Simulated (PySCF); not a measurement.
Cl5W (SMILES [Cl][W]([Cl])([Cl])([Cl])[Cl]), doublet, geometry from GFN2-xTB (such geometries of metal compounds can be far from the true shape) (core potentials on W), with bond 6-1 at 1.5 times its length.

Input for PySCF:
```python
from pyscf import gto, scf

mol = gto.M(
    atom='''
W    -0.00000000    0.00000000   -0.00000000
Cl    1.84552708   -0.40817670   -1.16797303
Cl    0.96233500   -0.98148675    1.86360069
Cl   -0.96233500    0.98148675   -1.86360069
Cl   -1.63595757   -1.50250559    0.05347170
Cl   -0.31435428    2.86602345    1.67175199
''',
    basis='def2-svp',
    ecp={'W': 'def2-svp'},
    spin=1,
    verbose=5,
)

mf = scf.UHF(mol)
mf.kernel()
mo_i, mo_e, stable_i, stable_e = mf.stability(internal=True, external=True, return_status=True, nroots=6, tol=1e-6)
print('internally stable:', stable_i, ' externally stable:', stable_e)
if not stable_i:
    umf = mf.copy()
    umf.scf_summary = {}
    umf.kernel(umf.make_rdm1(mo_i, mf.mo_occ))
```

Problem. Estimate the number of basis functions that PySCF with HF/def2-SVP returns for this input.

Solution. 122

Problem. Predict the HOMO energy (the higher of the two spins) from HF/def2-SVP for the first SCF solution, before the instability is followed.

Solution. -10.35 eV

Problem. Give the dipole moment of the same first solution at the level HF/def2-SVP.

Solution. 5.87 D

The HOMO energy and dipole moment belong to the first SCF solution, which is internally unstable and not the lowest: its energy is -2363.2154 hartree, and following the instability leads to -2363.2696 hartree, with ⟨S²⟩ = 1.70, far from a pure doublet.
